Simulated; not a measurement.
Results of a calculation; reference values are marked as such.
All-electron atom: Ts in [Rn] 5f14 6d10 7s2 7p5 (a chosen configuration; the ground configuration is not known).

Code: a radial shooting solver on a logarithmic mesh with Libxc functionals. Model: scalar-relativistic Kohn-Sham, LDA (Slater exchange, VWN5 correlation), spin-polarised, spherical densities, finite nucleus; open shells are filled with parallel spins first (spin-orbit coupling, left out, can overturn this in heavy ions); Fermi nuclear charge, rms radius 6.13 fm (estimated from 0.836 A^(1/3) + 0.57 fm); hard spherical wall at 8 bohr.

Energy parts (hartree):
part                        energy
total                  -52863.4328
kinetic                 73019.2624
electron-nucleus      -143629.3366
Hartree                 18465.3173
exchange-correlation     -718.6758

Orbitals (lengths in bohr, moments of r in powers of bohr; <r^-3> diverges for s and p1/2; r(max) is where P^2 peaks):
| orbital | occ. | eigenvalue (hartree) | <r^-3> | r(max) | <r^2> |
|---|---|---|---|---|---|
| 1s up | 1 | -7978.899 | - | 0.004623 | 0.0001194 |
| 1s down | 1 | -7978.898 | - | 0.004623 | 0.0001194 |
| 2s up | 1 | -1662.524 | - | 0.03129 | 0.001725 |
| 2s down | 1 | -1662.524 | - | 0.03129 | 0.001725 |
| 2p up | 3 | -1205.961 | 144400 | 0.02997 | 0.001901 |
| 2p down | 3 | -1205.961 | 144400 | 0.02997 | 0.001901 |
| 3s up | 1 | -450.8548 | - | 0.09156 | 0.01136 |
| 3s down | 1 | -450.8545 | - | 0.09156 | 0.01136 |
| 3p up | 3 | -329.8543 | 38760 | 0.1018 | 0.01423 |
| 3p down | 3 | -329.8540 | 38760 | 0.1018 | 0.01423 |
| 3d up | 5 | -263.1965 | 3163 | 0.08482 | 0.01228 |
| 3d down | 5 | -263.1963 | 3163 | 0.08482 | 0.01228 |
| 4s up | 1 | -132.1062 | - | 0.2034 | 0.05064 |
| 4s down | 1 | -132.1059 | - | 0.2034 | 0.05064 |
| 4p up | 3 | -93.03655 | 11480 | 0.2320 | 0.06636 |
| 4p down | 3 | -93.03622 | 11480 | 0.2320 | 0.06636 |
| 4d up | 5 | -67.75153 | 888.4 | 0.2352 | 0.07179 |
| 4d down | 5 | -67.75118 | 888.4 | 0.2352 | 0.07179 |
| 4f up | 7 | -45.16354 | 208.5 | 0.1972 | 0.06411 |
| 4f down | 7 | -45.16321 | 208.5 | 0.1972 | 0.06411 |
| 5s up | 1 | -36.19475 | - | 0.4029 | 0.1917 |
| 5s down | 1 | -36.19419 | - | 0.4029 | 0.1917 |
| 5p up | 3 | -22.99116 | 3411 | 0.4683 | 0.2642 |
| 5p down | 3 | -22.99058 | 3411 | 0.4683 | 0.2642 |
| 5d up | 5 | -13.60530 | 236.9 | 0.5137 | 0.3348 |
| 5d down | 5 | -13.60459 | 236.9 | 0.5137 | 0.3348 |
| 6s up | 1 | -7.58470 | - | 0.7828 | 0.7499 |
| 6s down | 1 | -7.58330 | - | 0.7828 | 0.7499 |
| 5f up | 7 | -5.14795 | 43.17 | 0.5557 | 0.4510 |
| 5f down | 7 | -5.14704 | 43.18 | 0.5557 | 0.4509 |
| 6p up | 3 | -3.79232 | 775.7 | 0.9533 | 1.170 |
| 6p down | 3 | -3.79064 | 775.9 | 0.9533 | 1.169 |
| 6d up | 5 | -1.14802 | 37.46 | 1.180 | 2.072 |
| 6d down | 5 | -1.14344 | 37.63 | 1.179 | 2.061 |
| 7s up | 1 | -0.91191 | - | 1.675 | 3.919 |
| 7s down | 1 | -0.90001 | - | 1.671 | 3.897 |
| 7p up | 3 | -0.23623 | 80.11 | 2.369 | 8.985 |
| 7p down | 2 | -0.22000 | 79.82 | 2.366 | 9.089 |
| 7d up | 0 | 0.09175 | 1.775 | 4.318 | 21.36 |
| 7d down | 0 | 0.10085 | 1.660 | 4.398 | 21.76 |
| 6f up | 0 | 0.22632 | 0.1950 | 4.878 | 22.78 |
| 6f down | 0 | 0.23472 | 0.1807 | 4.961 | 23.33 |

The highest occupied level is 7p down at -5.987 eV. The density falls to 0.001 e/bohr^3 at r = 4.84 bohr. The spin density at the nucleus is -50.45 e/bohr^3 (1s -2.24, 2s 0.91, 3s 0.48, 4s 0.02, 5s 0.05, 6s -0.96, 7s -48.71). The pressure on the wall is 0.167 GPa. Summed over all electrons, <r^2> = 96.12 bohr^2, which gives a Langevin (diamagnetic) susceptibility term of -76.1 x 10^-6 cm^3/mol.

The calculation behind this took 0.33 s (wall time) on one thread (processor not recorded).
